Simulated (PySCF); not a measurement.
[Tl(CCH)2]− at several levels of theory

Computed with PySCF 2.14.0 (density fitting, no spin-orbit coupling) at the geometry relaxed with PBE0:

```xyz
7
[Tl(CCH)2]− (singlet)
Tl   -0.4019   -1.8898    0.0000
C    -0.0627   -0.2949    1.7893
C     0.0680    0.3198    2.8499
H     0.1879    0.8835    3.7588
C    -0.0627   -0.2949   -1.7893
C     0.0680    0.3198   -2.8499
H     0.1879    0.8835   -3.7588
```

| level | basis | state | HOMO (eV) | gap (eV) | charge on Tl1 (e) | dipole about the centre of mass (D) | largest force component (eV/Å) |
| --- | --- | --- | --- | --- | --- | --- | --- |
| PBE0 | Tl def2-SVP with ECP60, C def2-SVP, H def2-SVP | singlet | -1.47 | 4.37 | 0.06 | 4.29 | 0.02 |
| PBE0 | Tl def2-TZVP with ECP60, C def2-TZVP, H def2-TZVP | singlet | -1.71 | 4.39 | 0.20 | 4.61 | 0.67 |
| PBE0 | Tl x2c-SVPall, C x2c-SVPall, H x2c-SVPall | singlet | -1.50 | 4.45 | 0.17 | 4.34 | 0.48 |

Charges are Mulliken's, which hang on the basis. The relaxation used the grid (50, 194), these runs (75, 302) or, all-electron (x2c bases, spin-free X2C Hamiltonian), (99, 590).

Task: Order these levels, in the first row's basis, by the HOMO–LUMO gap they give here, smallest first.
A. PBE
B. HF
C. BP86
D. wB97X

Result: A (2.77 eV), C (2.82 eV), D (8.03 eV), B (8.70 eV).

Task: And their other results?

Result: 
| level | state | HOMO (eV) | gap (eV) | charge on Tl1 (e) | dipole about the centre of mass (D) | largest force component (eV/Å) |
| --- | --- | --- | --- | --- | --- | --- |
| PBE | singlet | -0.48 | 2.77 | -0.05 | 4.14 | 0.86 |
| HF | singlet | -3.53 | 8.70 | 0.30 | 4.17 | 1.89 |
| BP86 | singlet | -0.63 | 2.82 | -0.05 | 4.15 | 0.90 |
| wB97X | singlet | -3.53 | 8.03 | 0.07 | 4.25 | 0.40 |

In the first row's basis the gap widens with exact exchange: 2.8 eV for PBE, BP86 (none); 4.4 eV for PBE0 (a fixed share); 8.0 to 8.7 eV for wB97X, Hartree–Fock (rising or full at long range).

Timing: 7 timed runs behind this (inputs of 7 atoms) took 1.4 to 25 s of wall time each (median 4.6 s), on 2 threads of Arm Neoverse V2. The hosts were shared with other jobs.
